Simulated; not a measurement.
All-electron atom: Bk in [Rn] 5f9 7s2. Method: Dirac Kohn-Sham, BLYP, spin-unpolarised, spherical densities, point nucleus; open shells are shared between the two j in proportion to 2j + 1; computed with a radial shooting solver on a logarithmic mesh with Libxc functionals.

Radial electron density D(r) = 4 pi r^2 rho(r):

| r (bohr) | D(r) (e/bohr) |
|---|---|
| 0.0005166 | 13.60 |
| 0.0006063 | 16.75 |
| 0.0007114 | 20.56 |
| 0.0008349 | 25.15 |
| 0.0009797 | 30.63 |
| 0.001159 | 37.48 |
| 0.00136 | 45.16 |
| 0.001596 | 54.04 |
| 0.001873 | 64.14 |
| 0.002198 | 75.42 |
| 0.002579 | 87.73 |
| 0.003027 | 100.7 |
| 0.003552 | 114.0 |
| 0.004168 | 126.8 |
| 0.004931 | 138.8 |
| 0.005787 | 147.9 |
| 0.006791 | 153.7 |
| 0.007969 | 155.5 |
| 0.009352 | 153.4 |
| 0.01097 | 148.1 |
| 0.01288 | 141.4 |
| 0.01511 | 136.1 |
| 0.01774 | 135.4 |
| 0.02098 | 142.1 |
| 0.02462 | 155.4 |
| 0.02889 | 172.0 |
| 0.0339 | 185.8 |
| 0.03979 | 190.2 |
| 0.04669 | 182.5 |
| 0.05479 | 167.4 |
| 0.0643 | 155.6 |
| 0.07546 | 157.4 |
| 0.08926 | 173.0 |
| 0.1047 | 186.3 |
| 0.1229 | 180.7 |
| 0.1442 | 154.6 |
| 0.1693 | 127.1 |
| 0.1986 | 119.5 |
| 0.2331 | 131.1 |
| 0.2736 | 138.0 |
| 0.321 | 121.2 |
| 0.3798 | 86.27 |
| 0.4457 | 59.18 |
| 0.523 | 48.44 |
| 0.6137 | 46.15 |
| 0.7202 | 41.65 |
| 0.8452 | 33.22 |
| 0.9918 | 24.75 |
| 1.164 | 18.53 |
| 1.366 | 13.91 |
| 1.616 | 9.681 |
| 1.896 | 6.199 |
| 2.225 | 3.639 |
| 2.611 | 2.095 |
| 3.064 | 1.293 |
| 3.596 | 0.8722 |
| 4.22 | 0.5919 |
| 4.952 | 0.3661 |
| 5.811 | 0.1935 |
| 6.874 | 0.07989 |
| 8.067 | 0.02715 |
| 9.467 | 0.007125 |
| 11.11 | 0.001399 |
| 13.04 | 0.0001977 |

D(r) has 4 maxima, at r = 0.00791, 0.0388, 0.109, 0.267 bohr, and minima at 0.0168, 0.0685, 0.192 bohr, inside which lie 2.11, 10.83, 30.25 electrons.

Run time: the calculation behind this needed 0.27 s (wall time) on one thread (processor not recorded).
